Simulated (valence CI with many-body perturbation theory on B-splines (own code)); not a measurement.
## Lv CIV: calculated level list

Calculated by configuration interaction combined with many-body perturbation theory (CI+MBPT): three valence electrons over a frozen Dirac-Fock core [Ne], a basis of 11 s, 11 p, 10 d, 8 f, 5 g, 2 h functions for each j, with the one-electron correlation potential Σ1, the two-electron term Σ2, the three-electron term Σ3, Breit, model QED; selected CI, second order for the rest, scaled by the run's own slope (own B-spline code, finite nucleus).

No measured spectrum was set against this ion. As an estimate, large intervals hold to a few tenths of a per cent, small ones and those within an open d or f shell to about a per cent. The start configuration was taken from a lighter ion of the sequence.

Levels 1 to 45 of 167, with energies above the lowest level, (3s^2 3p1/2) J=1/2. "Leading %" is the weight of the configuration and term that name the level; weights of strongly mixed levels are sums over their largest components and can fall short. In the jj column 3d3/2^4 stands for four electrons in 3d with j = 3/2. Lifetimes count E1, E2, E3, M1 and M2 decay at the calculated energies, and are blank where another channel may lead or the interval is too uncertain; long ones can be off by a factor of two.

```
No.  Configuration  Term    J  E (eV)  Leading %                 Leading jj      g  Lifetime
  1         3s2 3p   2P°  1/2     0.0        100         3s^2 3p1/2 (100 %)  0.607          
  2         3s 3p2    4P  1/2   328.7         46         3s 3p1/2^2 (100 %)  1.966   10.8 ps
  3         3s2 3p   2P°  3/2  3721.9         99          3s^2 3p3/2 (99 %)  1.296   2.28 ps
  4         3s 3p2    4P  3/2  3988.4         85      3s 3p1/2 3p3/2 (98 %)  1.563    338 fs
  5         3s 3p2    2D  5/2  4021.6         66     3s 3p1/2 3p3/2 (100 %)  1.291   12.1 ps
  6         3s 3p2    2D  3/2  4050.9         38      3s 3p1/2 3p3/2 (74 %)  0.969   16.8 fs
  7         3s 3p2    2P  1/2  4075.7         67     3s 3p1/2 3p3/2 (100 %)  1.299   3.25 fs
  8         3s2 3d    2D  3/2  4147.2         72          3s^2 3d3/2 (72 %)  0.815   2.34 fs
  9       3s 3p 3d   4F°  3/2  4354.7         62      3s 3p1/2 3d3/2 (88 %)  0.624    458 fs
 10            3p3   2P°  3/2  4388.2         32       3p1/2^2 3p3/2 (65 %)  1.120   28.6 fs
 11       3s 3p 3d   2F°  5/2  4393.5         39     3s 3p1/2 3d3/2 (100 %)  0.973   6.71 ps
 12       3s 3p 3d   4D°  1/2  4450.8         51     3s 3p1/2 3d3/2 (100 %)  0.413   4.11 fs
 13       3s 3p 3d   2P°  3/2  4474.6         24      3s 3p1/2 3d3/2 (78 %)  1.221   2.30 fs
 14         3p2 3d    2D  3/2  4755.6         44       3p1/2^2 3d3/2 (99 %)  0.760   1.69 ps
 15         3s2 3d    2D  5/2  4766.1         99          3s^2 3d5/2 (99 %)  1.166    240 fs
 16       3s 3p 3d   4P°  5/2  5038.3         38     3s 3p1/2 3d5/2 (100 %)  1.331    244 fs
 17       3s 3p 3d   2F°  7/2  5067.3         43     3s 3p1/2 3d5/2 (100 %)  1.199    270 fs
 18       3s 3p 3d   2F°  5/2  5087.6         49     3s 3p1/2 3d5/2 (100 %)  1.009    242 fs
 19       3s 3p 3d   2P°  3/2  5091.5         40      3s 3p1/2 3d5/2 (99 %)  1.112    135 fs
 20         3p2 3d    2D  5/2  5431.8         38       3p1/2^2 3d5/2 (99 %)  1.166    243 fs
 21         3s 3p2    4P  5/2  7731.5         66         3s 3p3/2^2 (100 %)  1.422   13.3 fs
 22         3s 3p2    2S  1/2  7799.6         67         3s 3p3/2^2 (100 %)  1.934   4.41 fs
 23         3s 3p2    2P  3/2  7811.3         56         3s 3p3/2^2 (100 %)  1.167   2.18 fs
 24            3p3   2D°  5/2  8073.2         55       3p1/2 3p3/2^2 (55 %)  1.176   8.89 fs
 25            3p3   4S°  3/2  8089.4         45       3p1/2 3p3/2^2 (82 %)  1.416   3.47 fs
 26            3p3   2P°  1/2  8117.6         48      3s 3p3/2 3d3/2 (51 %)  1.381   4.18 fs
 27       3s 3p 3d   4D°  3/2  8122.8         41      3s 3p3/2 3d3/2 (89 %)  1.210   3.22 fs
 28       3s 3p 3d   4P°  1/2  8127.3         42      3s 3p3/2 3d3/2 (71 %)  1.321   4.80 fs
 29       3s 3p 3d   2F°  7/2  8134.0         49     3s 3p3/2 3d3/2 (100 %)  1.168   5.59 fs
 30            3p3   2D°  5/2  8138.1         28      3s 3p3/2 3d3/2 (72 %)  1.113   2.79 fs
 31       3s 3p 3d   2D°  3/2  8191.1         54      3s 3p3/2 3d3/2 (93 %)  0.991   1.91 fs
 32       3s 3p 3d   2F°  5/2  8206.7         51      3s 3p3/2 3d3/2 (83 %)  0.982   1.59 fs
 33       3s 3p 3d   2P°  1/2  8223.7         52      3s 3p3/2 3d3/2 (78 %)  0.600   1.50 fs
 34         3p2 3d    2F  5/2  8421.0         44   3p1/2 3p3/2 3d3/2 (90 %)  0.934   8.40 fs
 35         3p2 3d    4F  3/2  8437.2         41   3p1/2 3p3/2 3d3/2 (98 %)  0.848   5.15 fs
 36         3p2 3d    4D  1/2  8443.8         80  3p1/2 3p3/2 3d3/2 (100 %)  0.152   4.31 fs
 37         3p2 3d    2G  7/2  8451.0         58  3p1/2 3p3/2 3d3/2 (100 %)  0.974   4.65 fs
 38         3s 3d2    4F  3/2  8495.2         26   3p1/2 3p3/2 3d3/2 (60 %)  0.914   2.87 fs
 39         3p2 3d    2D  5/2  8497.2         27   3p1/2 3p3/2 3d3/2 (79 %)  1.077   3.24 fs
 40         3p2 3d    2P  1/2  8505.4         28   3p1/2 3p3/2 3d3/2 (78 %)  1.690   3.96 fs
 41         3s 3d2    4F  3/2  8540.6         43          3s 3d3/2^2 (58 %)  0.748   1.94 fs
 42         3s 3d2    4F  5/2  8568.7         25          3s 3d3/2^2 (68 %)  1.029   1.63 fs
 43         3s 3d2    4P  1/2  8602.5         37          3s 3d3/2^2 (78 %)  1.952   1.71 fs
 44       3s 3p 3d   4F°  9/2  8726.3        100     3s 3p3/2 3d5/2 (100 %)  1.296   3.99 ps
 45       3s 3p 3d   2D°  5/2  8765.5         44     3s 3p3/2 3d5/2 (100 %)  1.321   22.6 fs
```

The ionisation energy to 3s2 1S_0 of the next ion comes out as 21684 eV. All 167 levels together are meant to be complete up to 13751.3 eV.

Run time: a run of the calculation behind this took 74 s on one thread of Arm Neoverse V1. The host was shared with other jobs.
